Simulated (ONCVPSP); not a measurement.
## Fr (Z = 87) ONCV: all-electron and pseudo phase curves

| Property | Result |
| --- | --- |
| Element | Fr |
| Generator | ONCVPSP 4.0.1 |
| Type | optimised norm-conserving Vanderbilt (ONCV) |
| Functional | PBE |
| Relativity | scalar-relativistic |
| Frozen core | [Xe] 4f14 5d10 |
| Valence charge | 9 |
| Reference configuration | 6s2 6p6 6d0.5 7s0.5 |
| Partial waves | 6s+7s: rc 2.90 bohr, ncon 5, nbas 9, qcut 4.6 1/bohr, 2 projectors; 6p: rc 2.10 bohr, ncon 4, nbas 8, qcut 4.2 1/bohr, 2 projectors, debl 3.8 Ha; 6d: rc 4.00 bohr, ncon 4, nbas 7, qcut 2.2 1/bohr, 2 projectors, debl 2.3 Ha |
| Local potential | polynomial inside 1.35 bohr (lpopt 5, dvloc0 0 Ha) |
| Core correction | none |

The phase is arctan(r·R′/R) of the radial function R(r), unwrapped; energies in Ha, scanned from -3 to 5 Ha. A pole is an energy at which the radial function vanishes at the test radius. The pseudo phase is shifted by a multiple of π to meet the all-electron one at the reference energy, and phase errors are pseudo minus all-electron; the curves can meet again beyond the range given. Levels narrower than the energy grid can be missing from the lists of poles. Where the grid stepped over a known ghost or core level, its pole and its step of π were put in at the level’s energy.

Task: For each channel, where are the poles, and over which energies does the pseudopotential scatter like the atom?

Result:

```tsv
channel	radius (bohr)	reference energy (Ha)	poles, all-electron	poles, pseudo	unbroken range about the reference energy with phases within 0.05 rad	phase error 1 Ha above the reference energy (rad)
s	2.95	-0.09	-0.94, 2.10	-0.94, 2.07	below 3.2	-0.001
p	2.14	-0.46	1.19	1.16, 1.99	below 1.9	-0.002
d	4.05	-0.02	-2.13, 0.30, 1.87, 4.29	0.30, 1.87, 4.42	-2.1 to 2.8	+0.015
```

Note: ghosts flagged at negative energy: s at -125.9 eV; GHOST(+) flagged for p at 52.7 eV, d at 118.2 eV. A true bound ghost makes a file unfit for plane-wave use.

Phases in the s channel:

| E (Ha) | all-electron | pseudo |
| --- | --- | --- |
| -2.98 | 1.387 | 1.387 |
| -2.54 | 1.360 | 1.360 |
| -2.10 | 1.317 | 1.317 |
| -1.66 | 1.219 | 1.219 |
| -1.22 | 0.072 | 0.072 |
| -0.78 | -1.697 | -1.697 |
| -0.34 | -1.918 | -1.918 |
| 0.10 | -2.429 | -2.429 |
| 0.54 | -3.978 | -3.979 |
| 0.98 | -4.461 | -4.462 |
| 1.42 | -4.605 | -4.606 |
| 1.86 | -4.681 | -4.683 |
| 2.30 | -4.737 | -4.742 |
| 2.74 | -4.793 | -4.806 |
| 3.18 | -4.874 | -4.921 |
| 3.62 | -5.071 | -5.500 |
| 4.06 | -6.387 | -7.496 |
| 4.50 | -7.520 | -7.730 |
| 4.94 | -7.694 | -7.811 |

Timing: the ONCVPSP run behind this took 7.7 s of wall time on one thread (processor not recorded).
